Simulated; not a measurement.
The numbers below are computed, except where a source is named.
The holmium ion Ho3+, configuration [Xe] 4f10 (the NIST ground configuration). Level of theory: scalar-relativistic Kohn-Sham, TASK exchange with Perdew-Wang LDA correlation, spin-polarised, spherical densities, finite nucleus; open shells are filled with parallel spins first (spin-orbit coupling, left out, can overturn this in heavy ions); meta-GGA in the generalised Kohn-Sham scheme; Fermi nuclear charge, rms radius 5.2022 fm (a radial shooting solver on a logarithmic mesh with Libxc functionals).

Normalised radial functions P(r) = r R(r), r in bohr:

r           5s up    5p up  4f down
0.003178   0.1148   0.0084   0.0000
0.004239   0.1355   0.0136   0.0000
0.005699   0.1552   0.0222   0.0000
0.007601   0.1686   0.0352   0.0000
0.01014    0.1698   0.0549   0.0000
0.01352    0.1502   0.0834   0.0001
0.01803    0.1004   0.1217   0.0004
0.02425    0.0122   0.1692   0.0011
0.03234   -0.1030   0.2140   0.0029
0.04313   -0.2168   0.2372   0.0077
0.05753   -0.2709   0.2074   0.0196
0.07734   -0.1924   0.0903   0.0479
0.1032     0.0343  -0.1022   0.1065
0.1376     0.3023  -0.2908   0.2172
0.1835     0.3797  -0.3228   0.3985
0.2448     0.0955  -0.0880   0.6453
0.3291    -0.3945   0.3138   0.9141
0.4389    -0.5620   0.5069   1.0986
0.5854    -0.1193   0.2296   1.1177
0.7807     0.6119  -0.3721   0.9672
1.05       1.0437  -0.8751   0.7219
1.4        0.9203  -0.9476   0.4767
1.867      0.5156  -0.6640   0.2687
2.491      0.1791  -0.3018   0.1220
3.322      0.0338  -0.0845   0.0433
4.466      0.0029  -0.0125   0.0105
5.957      0.0001  -0.0009   0.0016

5s up: eigenvalue -84.447 eV, 4 radial nodes at r = 0.0251, 0.0995, 0.260, 0.614 bohr, <r> = 1.25 bohr, 90 % of the charge inside 1.80 bohr. 5p up: eigenvalue -57.125 eV, 3 radial nodes at r = 0.0894, 0.262, 0.659 bohr, <r> = 1.43 bohr, 90 % of the charge inside 2.08 bohr. 4f down: eigenvalue -31.763 eV, 0 radial nodes, <r> = 0.794 bohr, 90 % of the charge inside 1.37 bohr.

Empty levels of this run are not shown, since the potential may be unsettled where no density lies.

Run time: the run behind this took 0.37 s of wall time on one thread (processor not recorded).
